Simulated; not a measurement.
Results of a calculation; reference values are marked as such.
All-electron atom: Cu3+ in [Ar] 3d8 (the NIST ground configuration).

Level of theory: non-relativistic Kohn-Sham, PBE, spin-polarised, spherical densities, point nucleus; open shells are filled with parallel spins first (a radial shooting solver on a logarithmic mesh with Libxc functionals).

Energy parts (hartree):
| part | energy |
|---|---|
| total | -1637.80881 |
| kinetic | 1636.69841 |
| electron-nucleus | -3876.91843 |
| Hartree | 668.03928 |
| exchange-correlation | -65.62808 |

Orbitals (lengths in bohr, moments of r in powers of bohr; r(max) is where P^2 peaks):
orbital  occ.  eigenvalue (hartree)   r(max)
1s up       1             -323.1430  0.03488
1s down     1             -323.1431  0.03488
2s up       1             -39.97816   0.1998
2s down     1             -39.92929   0.1997
2p up       3             -35.25645   0.1596
2p down     3             -35.22044   0.1595
3s up       1              -5.81010   0.6198
3s down     1              -5.71966   0.6204
3p up       3              -4.33457   0.6198
3p down     3              -4.24529   0.6207
3d up       5              -1.84788   0.5850
3d down     3              -1.76247   0.5884
4s up       0              -1.26264    1.840
4s down     0              -1.23770    1.859
4p up       0              -0.96171    2.100
4p down     0              -0.94200    2.123

The highest occupied level is 3d down at -47.959 eV. Virial ratio -V/T = 2.00068. For comparison, the ionisation energy in NIST's Atomic Spectra Database is 57.38 eV (semi-empirical). In exact Kohn-Sham theory the highest level is minus the ionisation energy, but local and semilocal functionals leave it too shallow, through self-interaction and a potential that decays too fast; potentials with the right tail come closer. Summed over all electrons, <r^2> = 12.90 bohr^2, which gives a Langevin (diamagnetic) susceptibility term of -10.2 x 10^-6 cm^3/mol. The density falls to 0.001 e/bohr^3 at r = 2.64 bohr. The spin density at the nucleus is -0.502 e/bohr^3 (1s -0.021, 2s -1.172, 3s 0.692), a Fermi contact field of -26.3 T.

Run time: the run behind this took 0.19 s (wall time) on one thread (processor not recorded).
